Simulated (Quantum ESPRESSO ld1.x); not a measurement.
The numbers below are computed, except where a source is named.
Task: These are the eigenvalues of the occupied orbitals of an atom or ion with whole-number occupations (hartree). Code: ld1.x of Quantum ESPRESSO 7.5. Model: Dirac Kohn-Sham, relativistic LDA (MacDonald-Vosko exchange, VWN5 correlation), spin-unpolarised, spherical densities, point nucleus.

1s1/2: -5329.62
2s1/2: -1033.60
2p1/2: -998.913
2p3/2: -776.145
3s1/2: -268.915
3p1/2: -253.330
3p3/2: -200.660
3d3/2: -177.286
3d5/2: -167.195
4s1/2: -72.3806
4p1/2: -65.1984
4p3/2: -50.8133
4d3/2: -39.7854
4d5/2: -37.2356
4f5/2: -22.6221
4f7/2: -21.9061
5s1/2: -17.0835
5p1/2: -14.1074
5p3/2: -10.3236
5d3/2: -6.04817
5d5/2: -5.48904
6s1/2: -2.80892
6p1/2: -1.92798
6p3/2: -1.35803
5f5/2: -0.79680
5f7/2: -0.71755

Which element is it, and in what charge state? The configuration may be excited. Open shells, if any, fill j = l - 1/2 first.

Result: Z = 101, mendelevium, charge +2: Md2+ in [Rn] 5f13. The list shows which subshells hold electrons but not how many an open one holds; the 1s level, -5329.6 hartree, gives Z - s = 103.2 by -(Z - s)^2/2, which with screening and relativity narrows Z to a few neighbours, and the depths of the outer levels then fix element, charge and occupations together.

The calculation behind this needed 1.1 s of wall time on one thread of Intel Xeon at 2.6 GHz. The host was shared with other jobs.
